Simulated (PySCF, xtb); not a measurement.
Ga(Cl)(OH)2(SH2) (ClGaH4O2S), SMILES S.[OH][Ga]([OH])[Cl] (of its parts, which are bonded in the computed structure), neutral, multiplicity 1.

GFN2-xTB run with xtb at its own geometry gives an orbital gap of 5.19 eV and a dipole moment of 2.01 D.

The structure is a stationary point at B3LYP-D3(BJ)/def2-SVP. The structure was generated by enumeration; whether it is a known compound was not checked. One conformer was computed; it need not be the lowest.

Problem. What does B3LYP/def2-TZVP (PySCF) give? (An estimate is asked for; the answer gives what the named calculation found.)

Solution. gap 7.38 eV (levels -8.19 and -0.81 eV), dipole 2.26 D.
